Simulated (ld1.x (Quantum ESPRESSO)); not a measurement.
## Logarithmic derivatives: zinc (Zn), TM

Zn, norm-conserving Troullier–Martins (Kleinman–Bylander form), made with ld1.x (Quantum ESPRESSO) 7.5 (PBE, fully relativistic). Core [Ne], reference 3s2 3p6 3d10 4s2 4p0. Waves: 3s (bound): rc 0.75 bohr; 3p (bound): rc 0.80 bohr; 3d (bound): rc 0.95 bohr. Local part: the d channel. Core correction: none.

Open shells are filled in proportion to 2j + 1 (rel_dist='average').

Occupied shells without a wave of their own: 4s. They enter only through the test configuration that unscreens the potential.

The phase is arctan(r·u′/u) with u = r·R(r), unwrapped; energies in Ry, scanned from -11 to 5 Ry. A pole is an energy at which the radial function vanishes at the test radius. The pseudo phase is shifted by a multiple of π to meet the all-electron one at the reference energy, and phase errors are pseudo minus all-electron; the curves can meet again beyond the range given. Levels narrower than the energy grid can be missing from the lists of poles.

Q: For each channel, where are the poles, and over which energies does the pseudopotential scatter like the atom?

A:

| channel | radius (bohr) | reference energy (Ry) | poles, all-electron | poles, pseudo | unbroken range about the reference energy with phases within 0.05 rad | phase error 1 Ry above the reference energy (rad) |
| --- | --- | --- | --- | --- | --- | --- |
| s | 1.04 | -9.50 | -6.44 | -6.44 | below 2.5 | +0.000 |
| p1/2 | 1.04 | -6.28 | -3.01 | -2.96 | the whole range | +0.001 |
| p3/2 | 1.04 | -6.05 | -2.63 | -2.58 | the whole range | +0.001 |
| d3/2 | 1.04 | -0.76 | 2.72 | 2.90 | the whole range | +0.010 |
| d5/2 | 1.04 | -0.73 | 2.79 | 2.90 | the whole range | -0.003 |

A Bessel basis up to 400 Ry misses an occupied level by 0.03 Ry, so cutoffs and ghosts were not judged.

Phases in the p3/2 channel:

```csv
E (Ry),all-electron,pseudo
-11.00,1.048,1.051
-10.76,1.024,1.028
-10.52,0.997,1.001
-10.28,0.966,0.971
-10.04,0.931,0.936
-9.80,0.890,0.895
-9.56,0.842,0.847
-9.32,0.785,0.790
-9.08,0.717,0.722
-8.84,0.634,0.640
-8.60,0.534,0.540
-8.36,0.412,0.418
-8.12,0.265,0.271
-7.88,0.094,0.099
-7.64,-0.097,-0.093
-7.40,-0.297,-0.294
-7.16,-0.490,-0.488
-6.92,-0.664,-0.663
-6.68,-0.813,-0.813
-6.44,-0.938,-0.938
-6.20,-1.041,-1.041
-5.96,-1.125,-1.125
-5.72,-1.196,-1.195
-5.48,-1.254,-1.254
-5.24,-1.304,-1.303
-5.00,-1.346,-1.345
-4.76,-1.382,-1.381
-4.52,-1.414,-1.413
-4.28,-1.442,-1.441
-4.04,-1.467,-1.465
-3.80,-1.489,-1.487
-3.56,-1.509,-1.507
-3.32,-1.527,-1.525
-3.08,-1.543,-1.541
-2.84,-1.558,-1.556
-2.60,-1.572,-1.570
-2.36,-1.585,-1.583
-2.12,-1.597,-1.595
-1.88,-1.609,-1.606
-1.64,-1.620,-1.616
-1.40,-1.630,-1.626
-1.16,-1.639,-1.636
-0.92,-1.649,-1.645
-0.68,-1.658,-1.654
-0.44,-1.666,-1.662
-0.20,-1.674,-1.670
0.04,-1.682,-1.678
0.28,-1.690,-1.685
0.52,-1.697,-1.692
0.76,-1.705,-1.700
1.00,-1.712,-1.706
1.24,-1.719,-1.713
1.48,-1.726,-1.720
1.72,-1.733,-1.727
1.96,-1.740,-1.733
2.20,-1.747,-1.740
2.44,-1.754,-1.746
2.68,-1.760,-1.753
2.92,-1.767,-1.759
3.16,-1.774,-1.766
3.40,-1.781,-1.772
3.64,-1.788,-1.779
3.88,-1.795,-1.785
4.12,-1.802,-1.792
4.36,-1.809,-1.799
4.60,-1.817,-1.806
4.84,-1.824,-1.813
```

Cost: the run behind this took 1.6 s (wall time) on one thread (processor not recorded).
